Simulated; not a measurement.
Eu3+, configuration [Kr] 4d10 4f6 5p6 6p2 (not the ground configuration).

Calculated with a radial shooting solver on a logarithmic mesh with Libxc functionals: Dirac Kohn-Sham, LDA (Slater exchange, Perdew-Zunger correlation), spin-unpolarised, spherical densities, finite nucleus; open shells fill j = l - 1/2 first; Fermi nuclear charge, rms radius 5.1115 fm.

Energy parts (hartree):
total: -10838.1683
kinetic: 11780.0608
electron-nucleus: -26502.7695
Hartree: 4118.4676
exchange-correlation: -233.9272

Orbitals (lengths in bohr, moments of r in powers of bohr; r(90%) holds 90 % of the orbital's charge):
| orbital | occ. | eigenvalue (hartree) | r(90%) |
|---|---|---|---|
| 1s1/2 | 2 | -1775.540 | 0.0404 |
| 2s1/2 | 2 | -292.9376 | 0.147 |
| 2p1/2 | 2 | -278.1372 | 0.130 |
| 2p3/2 | 4 | -254.3515 | 0.139 |
| 3s1/2 | 2 | -65.81057 | 0.367 |
| 3p1/2 | 2 | -59.39800 | 0.359 |
| 3p3/2 | 4 | -54.55178 | 0.377 |
| 3d3/2 | 4 | -43.40298 | 0.349 |
| 3d5/2 | 6 | -42.34740 | 0.355 |
| 4s1/2 | 2 | -14.44132 | 0.813 |
| 4p1/2 | 2 | -11.96219 | 0.842 |
| 4p3/2 | 4 | -10.88317 | 0.884 |
| 4d3/2 | 4 | -6.78785 | 0.969 |
| 4d5/2 | 6 | -6.59325 | 0.985 |
| 4f5/2 | 6 | -1.78215 | 1.39 |
| 4f7/2 | 0 | -1.75599 | 1.41 |
| 5p1/2 | 2 | -2.42888 | 2.07 |
| 5p3/2 | 4 | -2.25257 | 2.18 |
| 6p1/2 | 2 | -0.81718 | 4.62 |
| 6p3/2 | 0 | -0.78096 | 4.79 |

The highest occupied level is 6p1/2 at -22.237 eV. The configuration is held as typed, so some empty levels lie below it. The density falls to 0.001 e/bohr^3 at r = 4.66 bohr. The electron density at the nucleus is 5.763e+05 e/bohr^3.

Time and hardware: the run behind this took 0.13 s of wall time on one thread (processor not recorded).
